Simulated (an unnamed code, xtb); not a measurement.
Isomers of C2H9FSi2 in order of energy

3 gas-phase structures of C2H9FSi2, from a drawn sample of its isomers (lower ones may exist). Each was relaxed with GFN2-xTB; where two conformers were screened, the lower at r2SCAN-D4/def2-SVP is listed:

A. `FC[SiH2]C[SiH3]`, a singlet
B. `C[Si](C)(F)[SiH3]`, a singlet
C. `C[Si@@H](F)C[SiH3]`, a singlet

**Question.** Estimate their order in r2SCAN-D4/def2-SVP energy at these geometries, lowest first.

**Answer.** Calculated order at r2SCAN-D4/def2-SVP: C (0.000), B (0.080), A (2.480) eV.

Energies above the lowest of each column, in eV; the last columns are at PBE0-D3(BJ)/def2-SVP geometries:

| structure | GFN2-xTB | HF/STO-3G | r2SCAN-D4/def2-SVP | PBE0-D3(BJ)/def2-SVP | CCSD(T)/def2-SVP + ΔMP2/def2-TZVPP |
| --- | --- | --- | --- | --- | --- |
| C | 0.000 | 0.136 | 0.000 | 0.000 | 0.000 |
| B | 0.289 | 0.000 | 0.080 | 0.016 | 0.146 |
| A | 1.932 | 1.287 | 2.480 | 2.399 | 2.688 |

CCSD(T)/def2-SVP + ΔMP2/def2-TZVPP puts C lowest; HF/STO-3G picks B. Flexible structures stand in one conformer each, not always the lowest. B keeps a small imaginary mode. The ΔMP2 step shifts differences by up to 0.231 eV, which makes them less sure. ΔMP2 is the change of the MP2 energy from the smaller to the larger basis.

Programs: unnamed code, xtb 6.7.1.

Wall-clock times with 14 atoms in the input: unnamed code (15 runs), 0.43 to 53 s each. They ran on 2 threads of AMD EPYC 7R43 (Zen 3). The times give a sense of scale. The hosts were shared with other jobs. The unnamed code was a development build.
